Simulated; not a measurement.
Relaxation of C$_{2}$H$_{7}$Al$_{2}$Cl (12 atoms, charge 0, multiplicity 1), to a largest force component of 0.015 eV/Å in at most 40 steps.

Theory: RKS r2SCAN-D4/6-31G.

```xyz
12
Properties=species:S:1:pos:R:3
C -1.654 0.233 1.074
Al -0.016 -0.021 0.054
Al 1.714 1.736 0.024
C 0.339 -1.703 -0.952
Cl 0.502 -1.355 -2.690
H -2.217 1.192 0.662
H -1.443 0.433 2.140
H -2.322 -0.591 0.941
H 3.081 1.555 -0.854
H 1.468 3.132 0.783
H 1.152 -2.233 -0.533
H -0.606 -2.357 -0.809
```

Q: Where does it end, and by what steps?

A: The run converged. The force dipped under the threshold on the way, but the program's further checks kept it going. Limits of this set-up: no polarisation functions. After 23 steps the energy has fallen by 0.670 eV; Cl5 moved furthest, 0.87 Å. Joined: Al2–Cl5.

```
step  energy less start (eV)  largest force component (eV/Å)  accepted
   0                  0.0000                           3.373       yes
   1                 -0.4606                           1.585       yes
   2                 -0.5799                           0.219       yes
   3                 -0.5858                           0.213       yes
   4                 -0.6204                           0.188       yes
   5                 -0.6455                           0.377       yes
   6                 -0.6559                           0.406       yes
   7                 -0.6640                           0.167       yes
   8                 -0.5296                           0.631        no
   9                 -0.6681                           0.070       yes
  10                 -0.6691                           0.024       yes
  11                 -0.6694                           0.010       yes
  12                 -0.6695                           0.020       yes
  13                 -0.6695                           0.033       yes
  14                 -0.6696                           0.030       yes
  15                 -0.6696                           0.039       yes
  16                 -0.6693                           0.096        no
  17                 -0.6697                           0.037       yes
  18                 -0.6698                           0.028       yes
  19                 -0.6699                           0.012       yes
  20                 -0.6700                           0.019       yes
  21                 -0.6700                           0.031       yes
  22                 -0.6701                           0.006       yes
  23                 -0.6702                           0.011       yes
```

```xyz
12
Properties=species:S:1:pos:R:3
C -1.800 0.210 0.952
Al 0.013 0.036 0.182
Al 1.900 1.809 -0.074
C 0.392 -1.765 -0.619
Cl -0.227 -1.031 -2.345
H -2.138 1.251 1.014
H -1.828 -0.208 1.971
H -2.527 -0.354 0.350
H 3.319 1.441 -0.762
H 1.764 3.338 0.437
H 1.409 -2.102 -0.829
H -0.279 -2.608 -0.437
```

Time of the run: 2.9 min on 1 CPU thread of a shared host.
